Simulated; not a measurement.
The mean radii <r> (bohr) of the occupied orbitals of an atom or ion are listed with their occupations. Calculated with a radial shooting solver on a logarithmic mesh with Libxc functionals: Dirac Kohn-Sham, PBEsol, spin-unpolarised, spherical densities, point nucleus.

| orbital | occ. | <r> |
|---|---|---|
| 1s1/2 | 2 | 0.01278 |
| 2s1/2 | 2 | 0.05273 |
| 2p1/2 | 2 | 0.04246 |
| 2p3/2 | 4 | 0.05320 |
| 3s1/2 | 2 | 0.1356 |
| 3p1/2 | 2 | 0.1269 |
| 3p3/2 | 4 | 0.1449 |
| 3d3/2 | 4 | 0.1242 |
| 3d5/2 | 6 | 0.1295 |
| 4s1/2 | 2 | 0.2687 |
| 4p1/2 | 2 | 0.2631 |

Name the element and its charge. Open shells, if any, fill j = l - 1/2 first.

Answer. Z = 96, curium, charge +64: Cm64+ in [Ar] 3d10 4s2 4p2. The 1s radius gives Z: for a bare nucleus <r> = (2 gamma + 1)/(2Z) with gamma = sqrt(1 - (Z/c)^2), 0.01264 bohr for Z = 96, and screening makes it slightly larger (0.01278 here). The occupations add up to 32, and the charge is Z minus that.

The calculation behind this took 0.14 s of wall time on one thread (processor not recorded).
